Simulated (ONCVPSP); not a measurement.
Building the ONCV potential for La (Z = 57) (PBE, scalar-relativistic).

lanthanum (La), optimised norm-conserving Vanderbilt (ONCV), made with ONCVPSP 4.0.1 (PBE, scalar-relativistic). Core [Kr] 4d10, reference 5s2 5p6 5d1 6s1.75 6p0.25. Waves: 5s+6s: rc 2.30 bohr, ncon 4, nbas 9, qcut 5.2 1/bohr, 2 projectors; 5p+6p: rc 2.60 bohr, ncon 4, nbas 9, qcut 6.3 1/bohr, 2 projectors; 5d: rc 3.25 bohr, ncon 4, nbas 9, qcut 5.9 1/bohr, 2 projectors, debl 3.5 Ha; f scattering state at 0.23 Ha: rc 2.70 bohr, ncon 3, nbas 6, qcut 3.7 1/bohr, 1 projector. Local part: polynomial inside 2.05 bohr (lpopt 5, dvloc0 2 Ha). Core correction: Teter function, fcfact 4, rcfact 1.1.

In the f channel the program set the typed energies aside and used -0.170 Ha.

All-electron outer shells of the reference configuration (PBE, scalar-relativistic, ld1.x):

```csv
shell,level (eV),outermost node (bohr),outermost maximum (bohr)
4d,-104.14,0.32,0.68
5s,-39.21,0.77,1.41
5p,-22.68,0.83,1.58
6s,-3.84,1.86,3.79
5d,-3.32,0.95,2.21
6p,-1.49,2.20,4.93
```

Problem. Estimate the cutoffs (Ha) at which the residual kinetic energy of the hardest occupied pseudo-wave falls to 1 and 0.1 mHa per electron.

Solution. 10 Ha and 13 Ha. The cutoffs count occupied waves only; projector 1 of the f channel, the hardest unoccupied one, needs 43 Ha at the loose tolerance.

Problem. What does a ghost test show?

Solution. No bound ghost flagged but for a GHOST(-) flag that falls on a real empty level of the atom; no localised positive-energy state flagged.

Problem. Tests: 5s2 5p6 5d1 6s2 6p0; 5s2 5p6 5d1 6s1 6p0; 5s2 5p6 5d1 6s0 6p0; 5s2 5p6 5d1.5 6s1.5 6p0. Which has the largest error in its energy relative to the reference configuration, and how large is it?

Solution. 5s2 5p6 5d1 6s0 6p0, with -4.4 meV (all-electron minus pseudo) on +16.27 eV.

Run time: the ONCVPSP run behind this took 4.8 s of wall time on one thread (processor not recorded).
